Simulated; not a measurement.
BrH5O2Si2, SMILES `O[Si](O)([SiH3])Br`. Charge 0, multiplicity 1.

Z-matrix (Å, degrees):
```
Si
O 1 1.638
Si 1 2.331 2 115.0
O 1 1.627 2 108.8 3 120.8
Br 1 2.247 2 106.4 3 -119.5
H 2 0.959 1 117.5 3 92.2
H 3 1.486 1 110.4 2 61.0
H 3 1.487 1 108.2 2 -58.5
H 3 1.485 1 109.7 2 -177.8
H 4 0.960 1 118.3 2 50.5
```

Question: What are the harmonic wavenumbers in cm⁻¹ at PBE0-D4/def2-TZVP (finite differences of forces, unscaled)? (Best estimate.)

Answer: the program gave: 88, 100, 139, 184, 187, 239, 253, 309, 398, 484, 521, 531, 807, 818, 856, 915, 932, 935, 976, 2222, 2234, 2242, 3895, 3919.

Question: Is this a minimum?

Answer: Yes, all 24 modes are real.

Question: Give the ideal-gas thermochemistry at 298.15 K and 1 bar (rigid rotor, harmonic oscillator; point group C1, symmetry number 1).

Answer: Zero-point energy 144.7 kJ/mol; H(298) − E = 170.5 kJ/mol; entropy 392.2 J/(mol·K), of which translation 173.1, rotation 121.6, vibration 97.5; G(298) − E = 53.6 kJ/mol. Modes under 100 cm⁻¹ are hindered rotations or soft bends, so the harmonic entropy is rough.

Wall-clock times of runs on this molecule (10 atoms): PBE0-D4/def2-TZVP relaxation, 31 s; PBE0-D4/def2-TZVP vibrational analysis, 1.9 min. They ran on 4 threads of Intel Xeon 6975P-C. The hosts were shared, so the times are rough. The program was a development build.
